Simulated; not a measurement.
Bk V, 93 electrons, occupied as [Xe] 4f14 5d10 5f(up 4.5, down 4.5) 6p6 6s(up 0, down 0) (fractional occupations, a model configuration).

Method: scalar-relativistic Kohn-Sham, PBEsol, spin-polarised, spherical densities, finite nucleus; Fermi nuclear charge, rms radius 5.82 fm (estimated from 0.836 A^(1/3) + 0.57 fm); computed with a radial shooting solver on a logarithmic mesh with Libxc functionals.

Energy parts (Ry):
total: -64067.7153
kinetic: 77035.9685
electron-nucleus: -163461.9826
Hartree: 23380.0855
exchange-correlation: -1021.7867

Orbitals (lengths in bohr, moments of r in powers of bohr; <r^-3> diverges for s and p1/2; r(max) is where P^2 peaks):
orbital	occ.	eigenvalue (Ry)	r(max)	<1/r>	<r^2>	<r^-3>
1s	2	-9706.376	0.007363	135.2	0.0002248	-
2s	2	-1855.396	0.04445	31.92	0.003334	-
2p	6	-1512.766	0.03858	25.86	0.003069	59670
3s	2	-478.7105	0.1263	11.71	0.02137	-
3p	6	-384.7490	0.1303	10.02	0.02341	14780
3d	10	-309.5505	0.1068	9.236	0.01958	1561
4s	2	-127.9858	0.2803	5.127	0.09748	-
4p	6	-97.34677	0.3022	4.447	0.1154	3997
4d	10	-68.73852	0.3047	4.015	0.1251	388.9
4f	14	-39.24774	0.2618	3.677	0.1203	88.88
5s	2	-31.49512	0.5742	2.356	0.4040	-
5p	6	-21.76590	0.6408	2.014	0.5182	1005
5d	10	-12.13927	0.7175	1.687	0.7051	81.41
6s	0	-7.10427	1.203	1.017	1.891	-
6p	6	-4.71335	1.437	0.8148	2.805	172.4
5f	9	-3.39053	0.8896	1.159	1.530	9.739

The highest occupied level is 5f at -46.131 eV. The configuration is held as typed, so some empty levels lie below it. The electron density at the nucleus is 1.053e+07 e/bohr^3 (large components only). Summed over all electrons, <r^2> = 45.80 bohr^2, which gives a Langevin (diamagnetic) susceptibility term of -36.3 x 10^-6 cm^3/mol.

Run time: the run behind this took 0.42 s of wall time on one thread (processor not recorded).
